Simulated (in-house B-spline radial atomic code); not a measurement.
Ionisation energies with and without relativity, with size and susceptibility from the Dirac run. Dirac energy differences include first-order Breit, QED and recoil terms. NIST's values go from ground level to ground level; the uncertainty of those that are theory runs from under 0.1 % in few-electron ions to several per cent in heavy many-electron ones. Computed with an all-electron radial atomic-structure program (B-spline basis): non-relativistic Hartree-Fock and Dirac-Hartree-Fock, averages of the configuration (point nuclei without relativity, finite nuclei with it).

```csv
ion,configuration,configuration after,ionisation non-relativistic (eV),ionisation Dirac Breit and QED (eV),tabulated value (eV),radius at density 0.001 (bohr),diamagnetic susceptibility (10⁻⁶ cm³/mol)
B+,[He] 2s2,[He] 2s1,23.44,23.45,25.15483,3.351,-6.282
O+,[He] 2s2 2p3,[He] 2s2 2p2,32.24,32.23,35.12112,2.834,-5.9281
Ar+,[Ne] 3s2 3p5,[Ne] 3s2 3p4,27.42,27.40,27.62967,3.427,-15.935
Ti+,[Ar] 3d2 4s1,[Ar] 3d2,12.64,12.72,13.5755,4.219,-23.372
V+,[Ar] 3d4,[Ar] 3d3,12.67,12.58,14.634,3.57,-17.657
Fe+,[Ar] 3d6 4s1,[Ar] 3d6,14.74,14.90,16.19921,3.912,-20.255
Rh+,[Kr] 4d8,[Kr] 4d7,17.75,17.41,18.08,3.673,-28.589
I+,[Kr] 4d10 5s2 5p4,[Kr] 4d10 5s2 5p3,18.96,19.01,19.13126,4.213,-40.277
Pr+,[Xe] 4f3 6s1,[Xe] 4f3,?,?,?,?,?
Gd+,[Xe] 4f7 5d1 6s1,[Xe] 4f7 5d1,?,?,?,?,?
Yb+,[Xe] 4f14 6s1,[Xe] 4f14,?,?,?,?,?
Fm+,[Rn] 5f12 7s1,[Rn] 5f12,9.68,11.53,12.4,4.42,-53.799
```

(1) Fill in the row of Pr+.

(2) Fill in the row of Gd+.

(3) Fill in the row of Yb+.

Answers

(1) ionisation non-relativistic (eV): 9.45; ionisation Dirac Breit and QED (eV): 9.84; tabulated value (eV): 10.631; radius at density 0.001 (bohr): 4.666; diamagnetic susceptibility (10⁻⁶ cm³/mol): -50.448.

(2) ionisation non-relativistic (eV): 10.44; ionisation Dirac Breit and QED (eV): 11.09; tabulated value (eV): 12.076; radius at density 0.001 (bohr): 4.652; diamagnetic susceptibility (10⁻⁶ cm³/mol): -47.79.

(3) ionisation non-relativistic (eV): 10.52; ionisation Dirac Breit and QED (eV): 11.27; tabulated value (eV): 12.17919; radius at density 0.001 (bohr): 4.396; diamagnetic susceptibility (10⁻⁶ cm³/mol): -40.838.

Cost: 48 timed runs behind this needed 0.02 to 2.3 s of wall time each (median 0.26 s), on one thread (processor not recorded).
